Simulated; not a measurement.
Species: At XII. Configuration: [Xe] 4f14 5d6. Calculated with a radial shooting solver on a logarithmic mesh with Libxc functionals: scalar-relativistic Kohn-Sham, exchange-only LDA, spin-polarised, spherical densities, point nucleus; open shells are filled with parallel spins first (spin-orbit coupling, left out, can overturn this in heavy ions).

X-ray form factor f0, the Fourier transform of the density (f0(0) = 74):

sin(theta)/lambda (1/angstrom),f0 (electrons)
0.05,73.636
0.1,72.570
0.15,70.871
0.2,68.646
0.25,66.023
0.3,63.139
0.4,57.087
0.5,51.284
0.6,46.137
0.8,37.961
1,31.785
1.25,25.731
1.5,21.178
2,15.842

Cost: the calculation behind this needed 0.31 s (wall time) on one thread (processor not recorded).
